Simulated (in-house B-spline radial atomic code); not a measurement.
RPA and G0W0 for the carbon ion C⁵⁺, 1s1, highest spin, as one setting changes: the share of exact exchange in the PBE hybrid start. A dash marks a level of low quasi-particle weight. Computed with a B-spline radial code for spherical atoms: all electrons, non-relativistic, point nucleus, each spin shell either full or empty, empty states to l = 9 with an (l + 1/2)⁻⁴ tail; G0W0 by contour deformation at full frequency.

Relativity, left out, deepens the 1s level by about Z⁴α²/8 hartree.

With one electron the exact correlation energy is zero, so what RPA and GW give is self-correlation.

```json
{"share of exact exchange in the PBE hybrid start": "0", "mean-field level (eV)": "-451.84", "G0W0 level (eV)": "1s up -489.42", "RPA correlation (Eh)": "-0.022885"}
{"share of exact exchange in the PBE hybrid start": "0.1", "mean-field level (eV)": "-455.65", "G0W0 level (eV)": "1s up -489.46", "RPA correlation (Eh)": "-0.0227"}
{"share of exact exchange in the PBE hybrid start": "0.2", "mean-field level (eV)": "-459.47", "G0W0 level (eV)": "1s up -489.49", "RPA correlation (Eh)": "-0.022518"}
{"share of exact exchange in the PBE hybrid start": "0.3", "mean-field level (eV)": "-463.28", "G0W0 level (eV)": "1s up -489.52", "RPA correlation (Eh)": "-0.02234"}
{"share of exact exchange in the PBE hybrid start": "0.4", "mean-field level (eV)": "-467.10", "G0W0 level (eV)": "1s up -489.54", "RPA correlation (Eh)": "-0.022165"}
{"share of exact exchange in the PBE hybrid start": "0.5", "mean-field level (eV)": "?", "G0W0 level (eV)": "?", "RPA correlation (Eh)": "?"}
{"share of exact exchange in the PBE hybrid start": "0.6", "mean-field level (eV)": "?", "G0W0 level (eV)": "?", "RPA correlation (Eh)": "?"}
{"share of exact exchange in the PBE hybrid start": "0.7", "mean-field level (eV)": "-478.58", "G0W0 level (eV)": "1s up -489.61", "RPA correlation (Eh)": "-0.02166"}
{"share of exact exchange in the PBE hybrid start": "0.8", "mean-field level (eV)": "-482.41", "G0W0 level (eV)": "1s up -489.63", "RPA correlation (Eh)": "-0.021498"}
{"share of exact exchange in the PBE hybrid start": "0.9", "mean-field level (eV)": "-486.25", "G0W0 level (eV)": "1s up -489.65", "RPA correlation (Eh)": "-0.021339"}
{"share of exact exchange in the PBE hybrid start": "1", "mean-field level (eV)": "-490.09", "G0W0 level (eV)": "1s up -489.67", "RPA correlation (Eh)": "-0.021183"}
```

What belongs in the row for 0.5?

mean-field level (eV): -470.93; G0W0 level (eV): 1s up -489.57; RPA correlation (Eh): -0.021994.

What belongs in the row for 0.6?

mean-field level (eV): -474.75; G0W0 level (eV): 1s up -489.59; RPA correlation (Eh): -0.021825.

At what share of exact exchange does G0W0 leave the highest level unchanged?

Near 0.99, where the shift changes sign (-3.405 eV at 0.9, +0.415 eV at 1).

Timing: 11 timed runs behind this needed 0.4 to 0.6 s of wall time each (median 0.5 s), on one thread (processor not recorded).
